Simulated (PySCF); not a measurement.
C₂H₄F₂OSi, SMILES C([Si@@H](F)CF)=O. Atoms are numbered in the order given.

```xyz
10

O      1.8073     0.3808    -1.6707
C      1.7870     0.0810    -0.4954
Si     0.1131    -0.4907     0.2635
F      0.2412    -0.4748     1.8894
C     -1.1881     0.7412    -0.3338
F     -2.4683     0.2516    -0.1186
H      2.7262     0.1393     0.1235
H     -0.2082    -1.8726    -0.1706
H     -1.0320     0.9171    -1.4144
H     -1.0769     1.7150     0.1776
```

Geometry optimised at B3LYP-D3(BJ)/def2-SVP. The structure was generated by enumeration; whether it is a known compound was not checked. Other conformers were not sampled.

These are PySCF with B3LYP/def2-TZVP values and carry that method's errors.

ESP charges are fitted to the potential on shells at 1.4 to 2.0 van der Waals radii. Atomic charges (e):

| atom | meta-Löwdin | Löwdin | IAO | Mulliken | ESP fit |
|---|---|---|---|---|---|
| O1 | -0.36 | 0.12 | -0.37 | -0.24 | -0.38 |
| C2 | 0.05 | -0.37 | -0.01 | [?] | 0.23 |
| Si3 | 1.05 | 0.28 | 1.21 | [?] | 0.51 |
| F4 | -0.50 | -0.01 | -0.54 | -0.33 | -0.29 |
| C5 | -0.16 | -0.43 | -0.26 | -0.06 | -0.01 |
| F6 | -0.32 | 0.07 | -0.33 | [?] | -0.21 |
| H7 | 0.08 | 0.10 | 0.10 | 0.09 | 0.05 |
| H8 | -0.10 | -0.03 | -0.13 | -0.04 | -0.07 |
| H9 | 0.13 | 0.13 | 0.16 | [?] | 0.08 |
| H10 | 0.12 | 0.13 | 0.15 | [?] | 0.09 |

### Question
What belongs in the gaps? (An estimate is asked for; the answer gives what the named calculation found.)

### Answer

- C2, Mulliken: 0.00
- Si3, Mulliken: 0.60
- F6, Mulliken: -0.24
- H9, Mulliken: 0.12
- H10, Mulliken: 0.11

Computed Mayer and Wiberg (Löwdin basis) orders of the bonds:
| bond | Mayer | Wiberg |
|---|---|---|
| O1–C2 | 2.00 | 2.79 |
| C2–Si3 | 0.88 | 1.04 |
| Si3–F4 | 1.06 | 1.67 |
| Si3–C5 | 0.98 | 1.12 |
| C5–F6 | 0.95 | 1.65 |
| C2–H7 | 0.89 | 0.90 |
| Si3–H8 | 0.94 | 0.90 |
| C5–H9 | 0.93 | 0.88 |
| C5–H10 | 0.94 | 0.89 |
